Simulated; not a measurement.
Input (B3LYP-D3(BJ)/def2-TZVP):

Input:
```yaml
crystal:
  periodic: [false, false, false]
  atoms:
    - {symbol: Si, position_ang: [-0.81543403, 0.10088999, -0.04164432]}
    - {symbol: P, position_ang: [1.35972158, -0.08721831, -0.60312832]}
    - {symbol: H, position_ang: [-1.52553775, -0.85771385, -0.84775842]}
    - {symbol: H, position_ang: [-1.25796605, 1.44299172, -0.38856404]}
    - {symbol: H, position_ang: [-1.11794794, -0.15111539, 1.35022427]}
    - {symbol: H, position_ang: [1.52949089, -1.24811490, 0.06463074]}
    - {symbol: H, position_ang: [1.78436595, 0.67337960, 0.43869028]}
basis:
  gaussian:
    orbitals: def2-TZVP
hamiltonian:
  xc: b3lyp
  dispersion: d3bj
magnetization: {spin_polarized: true, initial_magnetization: 2}
relax: {f_tol: 0.002, max_steps: 150}
```

End of the output:

```
integrals: 0.03 GiB planned
763 factors; their error is unknown
mean field: 0.36 GiB planned
mean field -17246.53883132 eV, -633.7986119272 hartree, gradient 9.9e-6 eV, S^2 2.006949; 1 other end points of the search recorded, 0 dependent functions left out
the calculation of the forces begins
reference -17246.53910222 eV, -633.7986218824 hartree; 18, 16 occupied and 86, 88 virtual orbitals, 763 factors
Total energy: -17246.74553739 eV, -633.8062082352 hartree
Atom 0 at    -1.359481     0.220549     0.569493 Å, force    -0.000272    -0.000869     0.000028 eV/Å
Atom 1 at     2.120055    -0.031146    -0.982623 Å, force    -0.000141    -0.000279     0.000784 eV/Å
Atom 2 at    -0.965229    -1.006899    -0.162904 Å, force     0.000566    -0.000862    -0.000228 eV/Å
Atom 3 at    -1.077053     1.432741    -0.235326 Å, force     0.000206     0.001124    -0.000349 eV/Å
Atom 4 at    -2.788011     0.165890     0.967211 Å, force    -0.000661     0.000501     0.000521 eV/Å
Atom 5 at     2.156540    -1.373213    -0.511626 Å, force     0.000149    -0.000369    -0.000614 eV/Å
Atom 6 at     1.869872     0.465178     0.328225 Å, force     0.000153     0.000754    -0.000142 eV/Å
Dipole moment:     0.001775    -0.052489     0.109379 e Å
```
